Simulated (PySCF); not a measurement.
Someone meant to run MN15/cc-pVTZ run with PySCF on HNaO, charge -1, doublet, geometry from GFN2-xTB (such geometries of metal compounds can be far from the true shape) (a state made from the parent by changing its charge; the spin is typed, not shown lowest) (in this run its highest filled SCF level lies above zero, so its values depend strongly on the basis, on diffuse functions most of all).

PySCF was given this input:
```python
from pyscf import gto, scf, dft

mol = gto.Mole()
mol.atom = '''
    Na   -0.000000   -0.000000   -1.214770
    O     0.000000    0.000000    1.377393
    H     0.000000    0.000000    2.343327
'''
mol.basis = 'cc-pvtz'
mol.charge = -1
mol.spin = 1
mol.verbose = 4
mol.build()

mf = dft.UKS(mol)
mf.xc = 'mnn15'
mf.kernel()
```

It wrote (shortened):

```
[INPUT] Mole.unit = angstrom
[INPUT] Symbol           X                Y                Z      unit          X                Y                Z       unit  Magmom
[INPUT]  1 Na     0.000000000000   0.000000000000  -1.214770000000 AA    0.000000000000   0.000000000000  -2.295582604338 Bohr   0.0
[INPUT]  2 O      0.000000000000   0.000000000000   1.377393000000 AA    0.000000000000   0.000000000000   2.602895535893 Bohr   0.0
[INPUT]  3 H      0.000000000000   0.000000000000   2.343327000000 AA    0.000000000000   0.000000000000   4.428246250299 Bohr   0.0

nuclear repulsion = 23.9834552751683
number of shells = 24
number of NR pGTOs = 121
number of NR cGTOs = 78
basis = cc-pvtz
ecp = {}

******** <class 'pyscf.dft.uks.UKS'> ********
method = UKS
initial guess = minao
damping factor = 0
level_shift factor = 0
DIIS = <class 'pyscf.scf.diis.CDIIS'>
diis_start_cycle = 1
diis_space = 8
diis_damp = 0
SCF conv_tol = 1e-09
SCF conv_tol_grad = None
SCF max_cycles = 50
direct_scf = True
direct_scf_tol = 1e-13
number electrons alpha = 11  beta = 10
XC library pyscf.dft.libxc version 7.1.2
    S. Lehtola, C. Steigemann, M. J. T. Oliveira, and M. A. L. Marques,  SoftwareX 7, 1–5 (2018)
XC functionals = mnn15
Traceback (most recent call last):
  File "input.py", line 17, in <module>
  File "<string>", line 2, in kernel
  File "site-packages/pyscf/scf/hf.py", line 2089, in scf
  File "site-packages/pyscf/dft/uks.py", line 184, in dump_flags
  File "site-packages/pyscf/dft/rks.py", line 367, in dump_flags
  File "site-packages/pyscf/dft/libxc.py", line 301, in xc_reference
  File "site-packages/pyscf/dft/libxc.py", line 1435, in _get_xc
  File "site-packages/pyscf/dft/libxc.py", line 1426, in _get_system_xc
  File "site-packages/pyscf/dft/libxc.py", line 1279, in __init__
  File "site-packages/pyscf/dft/libxc.py", line 686, in parse_xc
  File "site-packages/pyscf/dft/libxc.py", line 637, in parse_token
KeyError: "LibXCFunctional: name 'MNN15' not found."
```

### Question
Find the mistake and give the fix.

### Answer
The functional is misspelt as mnn15. The program stops before any SCF cycle: `KeyError: "LibXCFunctional: name 'MNN15' not found."`. Mend: type mn15.
```diff
 mf = dft.UKS(mol)
-mf.xc = 'mnn15'
+mf.xc = 'mn15'
 mf.kernel()
```
The mended run converges to -237.98279 Eh.
